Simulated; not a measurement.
Cost and result for the atomization energy of `C#CC(F)[SiH3]` (10 atoms, 9 bonds).

Cartesian coordinates in Å:
```
C 2.0024 0.0922 1.2681
C 0.9529 0.4226 0.7870
C -0.3077 0.7561 0.1644
F -1.2850 1.0272 1.1233
Si -0.9162 -0.6820 -0.9424
H 2.9332 -0.1881 1.7020
H -0.1905 1.6615 -0.4432
H -1.0577 -1.8991 -0.1096
H -2.2213 -0.2986 -1.5364
H 0.0899 -0.8918 -2.0131
```

Charge 0, multiplicity 1. All single points use the PBE0-D4/def2-TZVP geometry. Program: an electronic-structure code. All runs use 4 threads of an Arm Neoverse V1 on a shared host. Times are those of one run each, without the atoms' runs, and a repeat can differ threefold. Electronic energies, without spin–orbit coupling; frozen cores. CCSD(T)/CBS adds CCSD(T) − MP2 in def2-TZVPP to the MP2 limit, and its time is that of the two runs behind it. T1 = 0.013. HSE06 is the plane-wave form, built on full-range PBE exchange.

CCSD(T)/CBS is a level of theory with its own doubt, some kJ/mol a heavy atom from the limit and from the frozen cores, so smaller differences don't rank the functionals.

```
                             level  functions  wall time  atomization (kJ/mol)  difference from CCSD(T)/CBS  per bond
            LDA (SPW92)/def2-TZVPP        236      1.1 s                4388.8                        573.6      63.7
              revPBE-D4/def2-TZVPP        236      1.7 s                3811.5                         -3.7      -0.4
                BLYP-D4/def2-TZVPP        236      1.8 s                3825.4                         10.2       1.1
               BHLYP-D4/def2-TZVPP        236      2.4 s                3695.2                       -120.0     -13.3
               HSE06-D4/def2-TZVPP        236      2.6 s                3830.8                         15.6       1.7
           CAM-B3LYP-D4/def2-TZVPP        236      2.7 s                3834.5                         19.3       2.2
                  CCSD(T)/def2-SVP         99      3.4 s                3623.2                       -192.0     -21.3
r2SCAN-D4/def2-TZVPP (with forces)        236      4.1 s                3826.1                         10.9       1.2
             r2SCANh-D4/def2-TZVPP        236      4.2 s                3797.3                        -17.9      -2.0
               PBE-QIDH/def2-TZVPP        236      4.5 s                3796.0                        -19.2      -2.1
                    MP2/def2-QZVPP        448       21 s                3856.3                         41.1       4.6
                CCSD(T)/def2-TZVPP        236      100 s                3716.1                        -99.1     -11.0
                 CCSD(T)/CBS(def2)          –    2.1 min                3815.2                          0.0       0.0
```

From r2SCAN to r2SCAN0 (25 % exact exchange), in def2-TZVPP and without D4, the atomization energy moves by −70.8 kJ/mol: exact exchange takes away binding that semilocal exchange gives to molecules. In def2-TZVPP, CCSD(T) changes the Hartree–Fock value by +937.1 kJ/mol (the triples alone add +64.2 kJ/mol) and MP2 changes it by +1018.7 kJ/mol; breaking electron pairs costs correlation energy, which Hartree–Fock lacks. The D4 term adds +30.5 kJ/mol with B3LYP and +16.0 kJ/mol with PBE0; it sums over pairs of atoms, weighted by their polarisabilities, and B3LYP, whose exchange is more repulsive, gets the larger term.

B3LYP here is the variant with VWN-RPA as its local correlation; programs differ in this.
